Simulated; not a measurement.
Program: an electronic-structure code.

input.yaml

```yaml
crystal:
  periodic: [false, false, false]
  atoms:
    - { symbol: Ti, position_ang: [0.000397, 0.0, 0.000363] }
    - { symbol: F, position_ang: [0.000141, 0.0, 1.735361] }
    - { symbol: F, position_ang: [1.636241, 0.0, -0.577771] }
    - { symbol: F, position_ang: [-0.817439, 1.416602, -0.578077] }
    - { symbol: F, position_ang: [-0.817439, -1.416602, -0.578077] }
basis:
  gaussian: { orbitals: def2-SVP }
hamiltonian:
  xc: b3lyp
md:
  timestep: -0.5
  n_steps: 25
  ensemble: nvt_langevin
  temperature: 1000.0
  initial_velocities: maxwell_boltzmann
  seed: 627242
  friction: 0.01
```

Launched with:

```bash
$ dft run input.yaml --threads 2 --pin off --max-ram 3072MiB --backend cpu --events-out ev --progress --plain --runs-dir out
```

What happens when this is run?

The input was rejected before any iteration.

```
Error: invalid value for `md.timestep`: must be finite and > 0; got -0.5 fs
```

A run of the B3LYP/def2-SVP dynamics calculation behind this (5 atoms in its input) lasted 0.02 s of wall time on 2 threads of Arm Neoverse V2. The host was shared, and the program was a development build.
